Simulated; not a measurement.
Final energies of BBr3 in kcal/mol relative to the state "singlet", each level at its own relaxed geometry (unnamed code in def2-TZVP; open shells unrestricted; singlets unrestricted at PBE, unrestricted at r2SCAN). Multiplicity 5 is not shown (unconverged, doubtful, dissociated or too high). An optimiser finds the nearest stationary point, so a lower structure may exist.

The multiplicity alone is fixed; the levels may sit in different spatial states of the open shells.

The structure taken as zero, at r2SCAN/def2-TZVP:

```xyz
4

B     -0.0001    -0.0001    -0.0001
Br    -1.5010    -1.1605    -0.1357
Br    -0.0213     1.6889    -0.8746
Br     1.5224    -0.5283     1.0104
```
Charge 0, spin multiplicity 1.

| state | ends at r2SCAN as | PBE | r2SCAN |
|---|---|---|---|
| triplet | bonds of the start, pyramidal, angles summing to 329° (C3v) | 84.1 | 86.4 |
| singlet | bonds of the start, trigonal planar (D3h) | 0.0 | 0.0 |
